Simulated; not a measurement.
Kr XXXV, configuration [He]. All-electron calculation, scalar-relativistic Kohn-Sham, revPBE, spin-polarised, spherical densities, point nucleus. Program: a radial shooting solver on a logarithmic mesh with Libxc functionals.

Radial electron density D(r) = 4 pi r^2 rho(r):

| r (bohr) | D(r) (e/bohr) |
|---|---|
| 0.003205 | 3.532 |
| 0.003444 | 3.989 |
| 0.003731 | 4.560 |
| 0.004009 | 5.135 |
| 0.004343 | 5.850 |
| 0.004668 | 6.567 |
| 0.005056 | 7.451 |
| 0.005434 | 8.333 |
| 0.005839 | 9.299 |
| 0.006326 | 10.48 |
| 0.006798 | 11.64 |
| 0.007364 | 13.04 |
| 0.007914 | 14.40 |
| 0.008573 | 16.03 |
| 0.009213 | 17.59 |
| 0.009981 | 19.42 |
| 0.01073 | 21.15 |
| 0.01153 | 22.95 |
| 0.01249 | 25.00 |
| 0.01342 | 26.86 |
| 0.01454 | 28.93 |
| 0.01562 | 30.75 |
| 0.01692 | 32.69 |
| 0.01819 | 34.31 |
| 0.0197 | 35.92 |
| 0.02117 | 37.15 |
| 0.02275 | 38.12 |
| 0.02465 | 38.84 |
| 0.02649 | 39.13 |
| 0.02869 | 39.00 |
| 0.03083 | 38.45 |
| 0.0334 | 37.35 |
| 0.0359 | 35.92 |
| 0.03889 | 33.87 |
| 0.04179 | 31.64 |
| 0.04491 | 29.11 |
| 0.04865 | 26.03 |
| 0.05228 | 23.10 |
| 0.05664 | 19.78 |
| 0.06086 | 16.83 |
| 0.06593 | 13.70 |
| 0.07085 | 11.10 |
| 0.07676 | 8.521 |
| 0.08249 | 6.523 |
| 0.08864 | 4.845 |
| 0.09603 | 3.352 |
| 0.1032 | 2.319 |
| 0.1118 | 1.474 |
| 0.1201 | 0.9384 |
| 0.1301 | 0.5398 |
| 0.1399 | 0.3122 |
| 0.1515 | 0.1600 |
| 0.1628 | 0.08267 |

D(r) has 1 maximum, at r = 0.0269 bohr.

Timing: the calculation behind this needed 0.03 s on one thread (processor not recorded).
